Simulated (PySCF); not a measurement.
Species: B3GeH8N3O.
InChI=1S/B3GeH8N3O/c4-8-3-6-1-5-2-7-3/h1-2,5-7H,4H3

The closed-shell ground state was solved at several levels (PySCF, density fitting, gas phase). One conformer (not necessarily the lowest) at the GFN2-xTB geometry, without solvent, vibrations or thermal averaging. GFN2-xTB frequencies show an imaginary mode (25i cm⁻¹), so this geometry is no minimum at that level. The calculation is non-relativistic and has no spin–orbit coupling, an omission that weighs most on germanium.

```tsv
level	basis functions	HOMO (eV)	LUMO (eV)	gap (eV)	dipole (D)
B3LYP/def2-SVPD	245	-7.37	-0.28	7.09	1.29
PBE0/def2-SVPD	245	-7.63	-0.03	7.60	1.30
```

Problem. Estimate the row for PBE0/pcSseg-1, a basis of 200 functions; the other rows only guide the guess.

Solution. HOMO -7.57 eV, LUMO 0.51 eV, gap 8.08 eV, dipole 1.31 D.

Problem. Over all these levels, which gives the widest orbital gap and which the narrowest?

Solution. PBE0/pcSseg-1 (global hybrid, 25 % exact exchange) has the widest, 8.08 eV, and B3LYP/def2-SVPD (global hybrid, 20 % exact exchange) the narrowest, 7.09 eV. Functional and basis both differ between the two, so the spread mixes both effects.

Problem. How far do the dipole and the HOMO energy spread over the levels?

Solution. The dipole runs from 1.29 to 1.31 D (mean 1.30 D) and the HOMO from -7.63 to -7.37 eV.

Wall-clock times with 16 atoms in the input: PBE0/pcSseg-1 NMR shielding, 39 s; TDDFT PBE0/def2-SVPD, 59 s; TDDFT B3LYP/def2-SVPD, 65 s. They ran on one thread of Arm Neoverse V1. This isn't a like-for-like benchmark. The hosts were shared with other jobs, which can slow a run.
